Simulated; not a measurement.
`BCCO` → `[CH2]` (triplet) + `BCO`  (formal loss of a carbene)

Program: an electronic-structure code. Geometries: PBE0-D4/def2-TZVP. ΔE: electronic, gas phase. CBS: MP2 limit from def2 TZ/QZ plus the TZ coupled-cluster correction, frozen cores. This one scheme is used for every species. Functionals use def2-TZVPP. B3LYP here is the variant with VWN-RPA as its local correlation; programs differ in this. HSE06 is defined as in plane-wave codes. Triplets are unrestricted, without spin–orbit coupling. Each species was taken in one conformer, which may not be the lowest. Close contacts that the SMILES don't draw, and that count in the energies: O···B 1.68 Å in `BCO`.

```tsv
level	ΔE (eV)	difference from CCSD(T)/CBS
BLYP-D4	4.51	-0.11
B3LYP-D4	4.56	-0.06
r2SCANh-D4	4.33	-0.29
HSE06-D4	4.56	-0.06
BHLYP-D4	4.53	-0.09
LC-ωPBE	4.45	-0.17
RPA@PBE/def2-TZVPP	4.37	-0.25
MP2/def2-TZVPP	4.57	-0.05
SCS-MP2/def2-QZVPP	4.73	0.11
HF/CBS(def2)	3.43	-1.19
CCSD(T)/CBS	4.62	0
```

Largest T1 diagnostic among the species: 0.012.

The D4 term adds +0.08 eV with B3LYP and +0.05 eV with PBE0; it sums over pairs of atoms, weighted by their polarisabilities, and B3LYP, whose exchange is more repulsive, gets the larger term. At CCSD(T), def2-SVP lies −0.25 eV from the extrapolated value and def2-TZVPP −0.15 eV. In def2-TZVPP, CCSD(T) changes the Hartree–Fock value by +1.05 eV (the triples alone add +0.06 eV) and MP2 changes it by +1.15 eV.

CCSD(T)/CBS has its own doubt, a few kJ/mol and more with outer-core shells, so smaller differences from it don't rank the levels.

Wall-clock times of runs on species here (3 to 11 atoms): CCSD(T)/def2-SVP single point (3 runs), 0.46 to 2.1 s each; PBE0-D4/def2-TZVPP single point (3 runs), 0.5 to 1.6 s each; CCSD(T)/def2-QZVPP single point, 5.5 s; PBE0-D4/def2-TZVP vibrational analysis (3 runs), 1.9 to 74 s each. They ran on 2 threads of various AMD EPYC, Arm Neoverse and Intel Xeon processors. The hosts were shared, so the times are rough. The program was a development build.
